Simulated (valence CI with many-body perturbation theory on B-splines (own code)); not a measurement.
**Level structure of Rg LXII**

Calculated by relativistic CI+MBPT: four valence electrons over a frozen Dirac-Fock core [Kr] 4d10, a basis of 7 s, 7 p, 7 d, 7 f, 4 g, 2 h functions for each j, with the one-electron correlation potential Σ1 (screened to all orders), the two-electron term Σ2, the three-electron term Σ3, Breit, model QED; selected single and double excitations, second order for the rest, scaled by the run's own slope (own B-spline code, finite nucleus).

No measured spectrum was set against this ion. As an estimate, large intervals hold to a few tenths of a per cent, small ones and those within an open d or f shell to about a per cent. The list stops below the first excitations out of the core. The start configuration was taken from a lighter ion of the sequence.

Levels 1 to 45 of 107, with energies above the lowest level, (4f5/2^4) J=4. "Leading %" is the weight of the configuration and term that name the level; weights of strongly mixed levels are sums over their largest components and can fall short. In the jj column 3d3/2^4 stands for four electrons in 3d with j = 3/2.

| No. | Configuration | Term | J | E (cm⁻¹) | Leading % | Second component | Leading jj | g |
| --- | --- | --- | --- | --- | --- | --- | --- | --- |
| 1 | 4f4 | 3H | 4 | 0 | 41 | 33 % 4f4 5I | 4f5/2^4 (98 %) | 0.796 |
| 2 | 4f4 | 3F | 2 | 58279 | 40 | 16 % 4f4 3D | 4f5/2^4 (99 %) | 0.848 |
| 3 | 4f4 | 3P | 0 | 189920 | 60 | 25 % 4f4 5D | 4f5/2^4 (98 %) |  |
| 4 | 4f4 | 5I | 5 | 298560 | 63 | 29 % 4f4 3H | 4f5/2^3 4f7/2 (98 %) | 0.948 |
| 5 | 4f4 | 5I | 4 | 330750 | 37 | 20 % 4f4 3F | 4f5/2^3 4f7/2 (97 %) | 0.939 |
| 6 | 4f4 | 5F | 1 | 346760 | 56 | 36 % 4f4 3D | 4f5/2^3 4f7/2 (99 %) | 0.282 |
| 7 | 4f4 | 3K | 6 | 353010 | 44 | 22 % 4f4 5I | 4f5/2^3 4f7/2 (96 %) | 0.958 |
| 8 | 4f4 | 3L | 7 | 359260 | 39 | 33 % 4f4 3K | 4f5/2^3 4f7/2 (98 %) | 0.972 |
| 9 | 4f4 | 3G | 3 | 362470 | 47 | 19 % 4f4 5F | 4f5/2^3 4f7/2 (99 %) | 0.932 |
| 10 | 4f4 | 3M | 8 | 363470 | 36 | 28 % 4f4 1L | 4f5/2^3 4f7/2 (99 %) | 0.983 |
| 11 | 4f4 | 5G | 2 | 366840 | 38 | 17 % 4f4 3D | 4f5/2^3 4f7/2 (99 %) | 0.786 |
| 12 | 4f4 | 5G | 3 | 375210 | 35 | 35 % 4f4 3F | 4f5/2^3 4f7/2 (99 %) | 1.072 |
| 13 | 4f4 | 3P | 2 | 390930 | 30 | 21 % 4f4 1D | 4f5/2^3 4f7/2 (98 %) | 1.262 |
| 14 | 4f4 | 3I | 5 | 412670 | 24 | 24 % 4f4 1H | 4f5/2^3 4f7/2 (98 %) | 1.033 |
| 15 | 4f4 | 3F | 4 | 448210 | 30 | 26 % 4f4 1G | 4f5/2^3 4f7/2 (98 %) | 1.093 |
| 16 | 4f4 | 5D | 1 | 477290 | 56 | 44 % 4f4 3P | 4f5/2^3 4f7/2 (99 %) | 1.490 |
| 17 | 4f4 | 3H | 6 | 507120 | 29 | 25 % 4f4 1I | 4f5/2^3 4f7/2 (97 %) | 1.030 |
| 18 | 4f4 | 3G | 4 | 508140 | 24 | 21 % 4f4 3H | 4f5/2^3 4f7/2 (93 %) | 1.054 |
| 19 | 4f4 | 3F | 3 | 542720 | 28 | 18 % 4f4 3D | 4f5/2^3 4f7/2 (94 %) | 1.112 |
| 20 | 4f4 | 3H | 5 | 542850 | 27 | 24 % 4f4 3G | 4f5/2^3 4f7/2 (91 %) | 1.069 |
| 21 | 4f4 | 5D | 2 | 544750 | 28 | 19 % 4f4 3P | 4f5/2^3 4f7/2 (92 %) | 1.212 |
| 22 | 4f4 | 5I | 6 | 627720 | 64 | 21 % 4f4 3K | 4f5/2^2 4f7/2^2 (98 %) | 1.022 |
| 23 | 4f4 | 5I | 7 | 659330 | 45 | 32 % 4f4 3L | 4f5/2^2 4f7/2^2 (96 %) | 1.041 |
| 24 | 4f4 | 3M | 8 | 671330 | 39 | 34 % 4f4 3K | 4f5/2^2 4f7/2^2 (98 %) | 1.050 |
| 25 | 4f4 | 3H | 4 | 679420 | 25 | 22 % 4f4 5F | 4f5/2^2 4f7/2^2 (98 %) | 0.992 |
| 26 | 4f4 | 5I | 5 | 680450 | 22 | 20 % 4f4 3G | 4f5/2^2 4f7/2^2 (97 %) | 1.078 |
| 27 | 4f4 | 5F | 2 | 689320 | 61 | 32 % 4f4 1D | 4f5/2^2 4f7/2^2 (99 %) | 0.978 |
| 28 | 4f4 | 3G | 3 | 693710 | 43 | 27 % 4f4 5F | 4f5/2^2 4f7/2^2 (99 %) | 0.961 |
| 29 | 4f4 | 3P | 1 | 705530 | 62 | 27 % 4f4 5F | 4f5/2^2 4f7/2^2 (99 %) | 1.000 |
| 30 | 4f4 | 3M | 9 | 707870 | 74 | 26 % 4f4 3L | 4f5/2^2 4f7/2^2 (100 %) | 1.027 |
| 31 | 4f4 | 5S | 2 | 708050 | 43 | 21 % 4f4 1D | 4f5/2^2 4f7/2^2 (97 %) | 1.323 |
| 32 | 4f4 | 3L | 8 | 714720 | 58 | 35 % 4f4 1L | 4f5/2^2 4f7/2^2 (99 %) | 1.007 |
| 33 | 4f4 | 3F | 4 | 719650 | 41 | 21 % 4f4 5F | 4f5/2^2 4f7/2^2 (98 %) | 1.201 |
| 34 | 4f4 | 3P | 0 | 729320 | 89 | 10 % 4f4 5D | 4f5/2^2 4f7/2^2 (99 %) |  |
| 35 | 4f4 | 3I | 6 | 730180 | 42 | 33 % 4f4 3H | 4f5/2^2 4f7/2^2 (98 %) | 1.022 |
| 36 | 4f4 | 3H | 5 | 731420 | 35 | 29 % 4f4 3I | 4f5/2^2 4f7/2^2 (97 %) | 1.024 |
| 37 | 4f4 | 3F | 2 | 732920 | 38 | 30 % 4f4 5G | 4f5/2^2 4f7/2^2 (99 %) | 0.720 |
| 38 | 4f4 | 5G | 4 | 734270 | 40 | 16 % 4f4 1G | 4f5/2^2 4f7/2^2 (94 %) | 1.091 |
| 39 | 4f4 | 3D | 3 | 742040 | 36 | 35 % 4f4 3F | 4f5/2^2 4f7/2^2 (97 %) | 1.155 |
| 40 | 4f4 | 3I | 7 | 742350 | 34 | 31 % 4f4 1K | 4f5/2^2 4f7/2^2 (98 %) | 1.027 |
| 41 | 4f4 | 1I | 6 | 751160 | 33 | 27 % 4f4 3H | 4f5/2^2 4f7/2^2 (96 %) | 1.056 |
| 42 | 4f4 | 1N | 10 | 763210 | 60 | 40 % 4f4 3M | 4f5/2^2 4f7/2^2 (98 %) | 1.029 |
| 43 | 4f4 | 3H | 4 | 777650 | 40 | 30 % 4f4 3F | 4f5/2^2 4f7/2^2 (99 %) | 1.087 |
| 44 | 4f4 | 3H | 5 | 782340 | 30 | 22 % 4f4 3I | 4f5/2^2 4f7/2^2 (94 %) | 1.055 |
| 45 | 4f4 | 3K | 6 | 787950 | 41 | 26 % 4f4 5G | 4f5/2^2 4f7/2^2 (97 %) | 1.060 |

Where two levels of one J and parity lie close, their mixing, g and order are uncertain.

The ionisation energy to 4f3 4I°_9/2 of the next ion comes out as 3928 eV. All 107 levels together are meant to be complete up to 2678900 cm⁻¹.

The calculation behind this needed 1.9 min on one thread of Intel Xeon at 2.3 GHz. The host was shared with other jobs, which can slow a run.
